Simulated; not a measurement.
The gradient vanishes at this geometry of WF2Cl4.

```xyz
7

W      0.0000     0.0000     0.0000
F      0.0000     0.0000     1.8680
F      0.0000     0.0000    -1.8680
Cl     2.3053     0.0000     0.0000
Cl     0.0000     2.3053     0.0000
Cl    -2.3053     0.0000     0.0000
Cl     0.0000    -2.3053     0.0000
```
Charge 0, spin multiplicity 1.

Minimum or saddle, according to PBE/def2-TZVP with def2 ECPs, restricted?

Minimum. Harmonic wavenumbers (cm⁻¹): 80, 107, 107, 160, 197, 210 (the lowest ones). Spin–orbit coupling is left out, which matters for heavy atoms.
